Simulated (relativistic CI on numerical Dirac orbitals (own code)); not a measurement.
## One change at a time: Rn40+

Base calculation: Dirac-Coulomb-Breit CI, orbitals from a KLI potential per configuration, model QED (radiative potential, 1s self-energy scaled to tabulated hydrogen-like ionisation energies), unscaled Slater integrals.

Configurations in the expansion (outside the closed core [Ar] 3d10): 4s2 4p6 4d10, 4s2 4p6 4d9 4f, 4s2 4p5 4d10 4f, 4s 4p6 4d10 4f, 4s2 4p6 4d9 5s, 4s2 4p6 4d9 5p, 4s2 4p6 4d9 5d, 4s2 4p5 4d10 5s, 4s2 4p6 4d9 5f, 4s2 4p5 4d10 5p, 4s2 4p6 4d9 5g, 4s2 4p6 4d9 6s, 4s2 4p5 4d10 5d, 4s 4p6 4d10 5s, 4s2 4p6 4d9 6p, 4s2 4p6 4d9 6d, 4s2 4p5 4d10 5f, 4p6 4d10 4f2, 4p6 4d9 4f3, 4p5 4d10 4f3, 4p6 4d9 4f2 5s, 4p6 4d9 4f2 5p, 4p6 4d9 4f2 5d. Double excitations out of closed p, d and f shells are left out; levels of such configurations are missing from the list, as are those of other unlisted configurations, and high levels can miss mixing partners. These lack a partner that the ground configuration has and come out too high: 4s2 4p5 4d10 5s, 4s2 4p6 4d9 5f, 4s2 4p5 4d10 5p, 4s2 4p6 4d9 5g, 4s2 4p6 4d9 6s.

Variants: (1) P86 correlation estimate; (2) configuration mixing switched off; (3) one mean potential for all configurations. Shifts of the energy above 4s2 4p6 4d10 1S_0, in eV, for the lowest level and the first level of each name with at least 55 % of one term (blank where a level changes its place among those of its configuration and J or its character, or is not in the variant):

```
               Level     Base    Δ(1)    Δ(2)    Δ(3)
   4s2 4p6 4d10 1S_0    0.000   0.000   0.000   0.000
4s2 4p6 4d9 4f 3P°_0  249.131  +0.149  -0.103  -0.222
4s2 4p6 4d9 4f 3P°_1  252.792  +0.149  -0.105  -0.222
4s2 4p6 4d9 4f 3H°_5  258.034  +0.149  -0.116  -0.221
4s2 4p6 4d9 4f 3F°_3  262.290  +0.149  -0.045  -0.221
4s2 4p6 4d9 4f 3H°_6  265.831  +0.149  -0.116  -0.222
4s2 4p6 4d9 4f 3F°_4  272.091  +0.149  -0.036  -0.222
4s2 4p6 4d9 4f 3G°_5  274.328  +0.149  -0.114  -0.222
4s2 4p6 4d9 4f 3D°_1  280.284  +0.149  -0.106  -0.224
4s2 4p6 4d9 4f 3H°_4  294.500  +0.149  -0.116  -0.223
4s2 4p6 4d9 4f 3G°_3  303.468  +0.149  -0.106  -0.223
4s2 4p6 4d9 4f 1P°_1  344.828  +0.150  -0.017  -0.243
4s2 4p5 4d10 4f 3D_1  525.128  +0.347  +0.265  -0.289
4s2 4p5 4d10 4f 3D_2  530.722  +0.347  +0.181  -0.289
4s2 4p5 4d10 4f 3G_4  531.350  +0.346  -0.028  -0.288
4s2 4p5 4d10 4f 3G_5  538.767  +0.346  +0.013  -0.292
4s2 4p5 4d10 4f 3F_4  547.021  +0.346  -0.027  -0.290
4s2 4p5 4d10 4f 1D_2  549.897  +0.346  -0.039  -0.290
 4s2 4p6 4d9 5s 3D_3  611.731  +1.743  +0.198  -0.070
 4s2 4p6 4d9 5s 1D_2  613.098  +1.743  +0.169  -0.057
 4s2 4p6 4d9 5s 3D_1  649.597  +1.743  +0.199  +0.025
 4s2 4p6 4d9 5s 3D_2  650.567  +1.743  +0.112  +0.034
```

At this charge energies of transitions that change n are usually good to better than 1 %, and those within a shell (Δn = 0) to a few per cent.

Ionisation energy from the two ground configurations alone: base 2032.72 eV; P86 correlation estimate 2034.98 eV. The NIST ASD value (theoretical) is 2033 eV.

LS names give the leading component of a level, which can be under half, so a name can repeat, a term be missing and a line seem to break the LS rules.

Timing: 4 timed runs behind this took 3.3 to 4 s of wall time each, on one thread of Arm Neoverse V1. The hosts were shared with other jobs.
